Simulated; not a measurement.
Results of a calculation; reference values are marked as such.
Rn36+, 50 electrons, occupied as [Ar] 3d10 4s2 4p5 4d10 4f4 5s1 (not the ground configuration). Level of theory: non-relativistic Kohn-Sham, LDA (Slater exchange, Perdew-Wang correlation), spin-unpolarised, spherical densities, point nucleus; relativity is left out, which matters for an element this heavy (a radial shooting solver on a logarithmic mesh with Libxc functionals).

Unscreened Slater integrals over Kohn-Sham orbitals (eV). Empty in this configuration: 5p.

integral,value
"F0(5s,5s)",36.499
"F0(5s,4f)",44.575
"G3(5s,4f)",4.0183
"F0(5s,4d)",43.973
"G2(5s,4d)",4.4659
"F0(5s,4p)",43.740
"G1(5s,4p)",4.3553
"F0(5s,5p)",36.305
"G1(5s,5p)",24.936
"F0(4f,4f)",72.774
"F2(4f,4f)",38.848
"F4(4f,4f)",25.429
"F6(4f,4f)",18.631
"F0(4f,4d)",69.039
"F2(4f,4d)",34.439
"F4(4f,4d)",22.346
"G1(4f,4d)",35.165
"G3(4f,4d)",24.301
"G5(4f,4d)",17.868
"F0(4f,4p)",67.955
"F2(4f,4p)",33.951
"G2(4f,4p)",25.939
"G4(4f,4p)",19.230
"F0(4f,5p)",44.286
"F2(4f,5p)",14.608
"G2(4f,5p)",4.0080
"G4(4f,5p)",3.9326
"F0(4d,4d)",66.946
"F2(4d,4d)",34.281
"F4(4d,4d)",23.317
"F0(4d,4p)",65.957
"F2(4d,4p)",33.914
"G1(4d,4p)",41.476
"G3(4d,4p)",26.734
"F0(4d,5p)",43.695
"F2(4d,5p)",15.346
"G1(4d,5p)",4.2889
"G3(4d,5p)",4.4008
"F0(4p,4p)",65.214
"F2(4p,4p)",34.188
"F0(4p,5p)",43.459
"F2(4p,5p)",15.619
"G0(4p,5p)",3.3510
"G2(4p,5p)",4.4085
"F0(5p,5p)",36.121
"F2(5p,5p)",19.263

Derived for the open shells (J is the average intra-shell exchange parameter used in DFT+U). 4p: J = F2/5 = 6.838 eV. 4f: F4/F2 = 0.655, F6/F2 = 0.480, J = (286 F2 + 195 F4 + 250 F6)/6435 = 3.221 eV.

The calculation behind this took 0.1 s of wall time on one thread (processor not recorded).
